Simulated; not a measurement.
`[CH3][GeH2][C]#CF` + CH₃NH₂ → `C[NH][GeH2][CH3]` + `C#CF` at 400 K and 1 bar (ligand exchange at a Ge–C bond).

Isolated molecules relaxed with PBE0-D4/def2-TZVP; ΔE leaves out vibrations. CBS: MP2 limit from def2 TZ/QZ plus the TZ coupled-cluster correction, frozen cores. This one scheme is used for every species. For Ge outer-core shells are correlated without core-valence functions, which leaves a few kJ/mol of doubt a bond. Scalar relativity is left out up to krypton. One conformer a species, not always the lowest.

```json
{"species": "`[CH3][GeH2][C]#CF`", "CCSD(T)/CBS energy (Eh)": "-2292.97901", "H − E (kJ/mol)": "203.1", "S (J/(mol·K))": "388.4"}
{"species": "CH₃NH₂", "CCSD(T)/CBS energy (Eh)": "-95.75281", "H − E (kJ/mol)": "185.4", "S (J/(mol·K))": "256.0"}
{"species": "`C[NH][GeH2][CH3]`", "CCSD(T)/CBS energy (Eh)": "-2212.33836", "H − E (kJ/mol)": "313.7", "S (J/(mol·K))": "387.2"}
{"species": "`C#CF`", "CCSD(T)/CBS energy (Eh)": "-176.38388", "H − E (kJ/mol)": "70.6", "S (J/(mol·K))": "244.8"}
```

H − E and S are ideal-gas, rigid-rotor, harmonic terms from PBE0-D4/def2-TZVP, for one conformer and one mirror image of each species. 1 Eh = 2625.50 kJ/mol, R = 8.31446 J/(mol·K).

Q: By hand: ΔE, ΔH, ΔS and ΔG.

A: ΔE = (-2212.33836) + (-176.38388) − (-2292.97901) − (-95.75281) = 0.00958 Eh = 25.2 kJ/mol. Δ(H − E) = 313.7 + 70.6 − 203.1 − 185.4 = -4.2, so ΔH = 21.0 kJ/mol. ΔS = 387.2 + 244.8 − 388.4 − 256.0 = -12.4 J/(mol·K). ΔG = 21.0 − 400 × (-12.4)/1000 = 26.0 kJ/mol.

Q: By hand: the equilibrium constant, and the temperature at which ΔG would vanish if ΔH and ΔS stayed fixed.

A: log₁₀ K = −ΔG/(RT ln 10) = -3.4. ΔH and −TΔS have one sign here, so there is no such temperature.

The number of gas molecules stays the same, so ΔS is small and ΔH decides. A doubt of 5 kJ/mol in ΔE shifts log₁₀ K by 0.7 here. Other conformers and mirror images would add mixing entropy, several J/(mol·K) or more a flexible species. These are equilibria of isolated gas molecules and say nothing of rates. Largest T1 diagnostic: 0.013 (customary marks: 0.02 for closed shells, 0.045 for open ones).

ΔS is within the doubt of such terms, so its sign, and with it that verdict, could turn.

Wall times of runs on species here (4 to 13 atoms): PBE0-D4/def2-TZVP relaxation (4 runs), 4.4 to 33 s each; PBE0-D4/def2-TZVP vibrational analysis (4 runs), 20 s to 3.3 min each. They ran on 2 to 4 threads of various AMD EPYC, Arm Neoverse and Intel Xeon processors (where recorded). Some hosts were shared, so the times are rough. The program was a development build.
